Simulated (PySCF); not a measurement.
Compound: (Cl2In-mu-NHMe)2, C₂H₈Cl₄In₂N₂.
Structure used (PBE0-D3(BJ)/def2-SVP), in Å, numbered top down from 1:
```
atom  x, y, z in Å
In1   -1.2878    0.3873   -0.9888
Cl2   -1.7741    2.2673   -2.3012
Cl3   -2.5972   -1.5295   -0.6915
N4     0.7883   -0.2293   -1.3528
C5     1.0411   -1.6376   -1.6819
In6    1.4652    0.4944    0.6103
Cl7    2.7657    2.4154    0.2885
Cl8    2.0088   -1.3302    1.9773
N9    -0.6165    1.0882    0.9820
C10   -1.2859    0.5338    2.1650
H11    1.1872    0.3726   -2.0765
H12    0.5782   -1.9186   -2.6411
H13    2.1202   -1.8498   -1.7431
H14    0.6159   -2.2858   -0.9030
H15   -0.6734    2.1088    0.9971
H16   -1.2318   -0.5634    2.1452
H17   -0.8100    0.8775    3.0969
H18   -2.3504    0.8158    2.1951
```

Method: TDDFT PBE0/def2-SVPD, vertical, gas phase, core orbitals frozen in the response, def2 core potentials past Kr (PySCF 2.14.0, density-fitted response routines). Spin–orbit coupling is left out.

Lowest singlets, with some entries withheld (?).

```
state  ν̃ (cm⁻¹)       f  main configurations (H = HOMO, L = LUMO)
   S1      41170  0.0000                                 H→L (97%)
   S2      43950   0.259                               H-1→L (94%)
   S3      45690  0.0077                 H-2→L (80%), H-3→L+1 (9%)
   S4      45810       ?                                         ?
   S5          ?  0.0003   H-5→L (60%), H-4→L (23%), H-4→L+1 (11%)
   S6      46000   0.046                H-3→L (78%), H-2→L+1 (10%)
   S7      46680  0.0022                H-6→L (80%), H-1→L+1 (10%)
   S8      47390       ?                                         ?
   S9      48960   0.021                                         ?
  S10          ?       ?                  H→L+1 (71%), H-7→L (20%)
```

(1) Supply the missing values.

(2) How far apart are S4 and S9, in eV and cm⁻¹?

(3) Where do the lowest triplets lie (Tamm–Dancoff)?

(4) What is the mean static polarisability from the same response equations?

Answers

(1) 
- S4: f = 0.0022; H-4→L (59%), H-5→L (23%), H-5→L+1 (10%)
- S5: ν̃ = 45900 cm⁻¹
- S8: f = 0.097; H-7→L (71%), H→L+1 (18%)
- S9: H-8→L (77%), H-6→L+1 (17%)
- S10: ν̃ = 49440 cm⁻¹; f = 0.012

(2) 6.070 − 5.680 = 0.390 eV, or about 3150 cm⁻¹.

(3) T1 4.86 eV, H→L (93%); T2 4.98 eV, H-1→L (92%); T3 5.30 eV, H→L+1 (56%), H-7→L (26%); T4 5.30 eV, H-2→L (63%), H-3→L+1 (18%), H-3→L (11%). E(S1) − E(T1) = +0.25 eV.

(4) 162.2 au (24.04 Å³), with principal values 142.0, 172.1 and 172.6 au.

Hardware: an Arm Neoverse V2 with one thread, shared host with 32 logical CPUs at a one-minute load of 21. Cost: 2.9 min wall (grids of density and orbitals included), 1.6 GiB resident at most.

One conformer stands for the species.
